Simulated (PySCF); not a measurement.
# Which basis set comes closest?

Molecule: 3-Hydroxypyridine (SMILES Oc1cccnc1).

Molfile (atoms numbered from 1):
```
C5H5NO
     RDKit          3D

 12 12  0  0  0  0  0  0  0  0999 V2000
    2.0711    0.5606   -0.3363 O   0  0  0  0  0  0  0  0  0  0  0  0
    0.8206    0.1165   -0.1113 C   0  0  0  0  0  0  0  0  0  0  0  0
   -0.2602    0.9483   -0.4118 C   0  0  0  0  0  0  0  0  0  0  0  0
   -1.5437    0.4729   -0.1726 C   0  0  0  0  0  0  0  0  0  0  0  0
   -1.7070   -0.8094    0.3554 C   0  0  0  0  0  0  0  0  0  0  0  0
   -0.6792   -1.6023    0.6418 N   0  0  0  0  0  0  0  0  0  0  0  0
    0.5473   -1.1531    0.4152 C   0  0  0  0  0  0  0  0  0  0  0  0
    2.7028   -0.1215   -0.0819 H   0  0  0  0  0  0  0  0  0  0  0  0
   -0.0746    1.9426   -0.8233 H   0  0  0  0  0  0  0  0  0  0  0  0
   -2.4149    1.0930   -0.3945 H   0  0  0  0  0  0  0  0  0  0  0  0
   -2.7079   -1.2076    0.5529 H   0  0  0  0  0  0  0  0  0  0  0  0
    1.3809   -1.8275    0.6598 H   0  0  0  0  0  0  0  0  0  0  0  0
  1  2  1  0
  2  3  1  0
  3  4  2  0
  4  5  1  0
  5  6  2  0
  6  7  1  0
  7  2  2  0
  1  8  1  0
  3  9  1  0
  4 10  1  0
  5 11  1  0
  7 12  1  0
M  END
```

Geometry PBE0-D3(BJ)/def2-SVP throughout; GIAO in PySCF 2.14.0 with density-fitted response routines, gas phase, one conformer, non-relativistic; equivalent atoms averaged; functional PBE0.

Reference values (estimated from measurements, as parent shift plus tabulated substituent increments; solution, not stated per compound (mostly CDCl3 or CCl4); Pretsch, Buehlmann, Badertscher, Structure Determination of Organic Compounds, 4th ed. (2009)): δ(C7) = 139.1 ppm, δ(C2) = 155.0 ppm, δ(C3) = 123.5 ppm, δ(C4) = 124.9 ppm, δ(C5) = 141.2 ppm. Computed shifts are taken against TMS, calculated as an isolated molecule at each level.

How do the basis sets STO-3G, pcSseg-0, 6-31G, 6-31G*, cc-pVDZ, def2-SVP, pcSseg-1, aug-cc-pVDZ, 6-311+G(2d,p), def2-TZVP, cc-pVTZ, IGLO-III, pcSseg-2 perform against the reference? Times are CPU seconds on shared hosts with different chips, so compare them loosely.

Results:


| basis set | functions | C7 | C2 | C3 | C4 | C5 | mean abs. error C | core-s |
| --- | --- | --- | --- | --- | --- | --- | --- | --- |
| STO-3G | 40 | 110.9 | 122.2 | 101.5 | 107.4 | 115.2 | 25.3 | 2.7 |
| pcSseg-0 | 73 | 147.2 | 164.3 | 131.5 | 134.5 | 154.4 | 9.6 | 4.4 |
| 6-31G | 73 | 130.5 | 146.2 | 117.9 | 121.2 | 137.1 | 6.2 | 5.4 |
| 6-31G* | 108 | 129.0 | 143.6 | 114.8 | 118.6 | 134.9 | 8.6 | 8.5 |
| cc-pVDZ | 123 | 133.4 | 150.9 | 119.0 | 124.2 | 139.7 | 3.3 | 10 |
| def2-SVP | 123 | 132.2 | 149.4 | 118.3 | 122.3 | 138.6 | 4.6 | 9.6 |
| pcSseg-1 | 144 | 139.7 | 157.4 | 125.5 | 129.3 | 147.0 | 3.0 | 13 |
| aug-cc-pVDZ | 206 | 134.6 | 150.2 | 118.9 | 122.9 | 140.9 | 3.2 | 23 |
| 6-311+G(2d,p) | 219 | 138.8 | 156.2 | 123.8 | 127.1 | 145.2 | 1.6 | 22 |
| def2-TZVP | 247 | 139.8 | 158.3 | 125.0 | 128.8 | 146.4 | 2.9 | 27 |
| cc-pVTZ | 280 | 138.9 | 156.8 | 123.9 | 128.1 | 145.4 | 2.0 | 32 |
| IGLO-III | 295 | 143.5 | 161.6 | 128.1 | 131.9 | 150.0 | 6.3 | 38 |
| pcSseg-2 | 322 | 144.5 | 162.8 | 129.2 | 133.1 | 151.3 | 7.4 | 36 |

For ¹³C the closest is 6-311+G(2d,p) (1.6 ppm) and the furthest STO-3G (25.3 ppm). Where a smaller basis beats a larger one, errors probably cancel; the largest sets show where the functional converges. One molecule is a small sample, and vibrational and solvent effects are absent from the calculation.

A small basis that lands close on one nucleus may do so by chance; judge by the trend and by all nuclei.
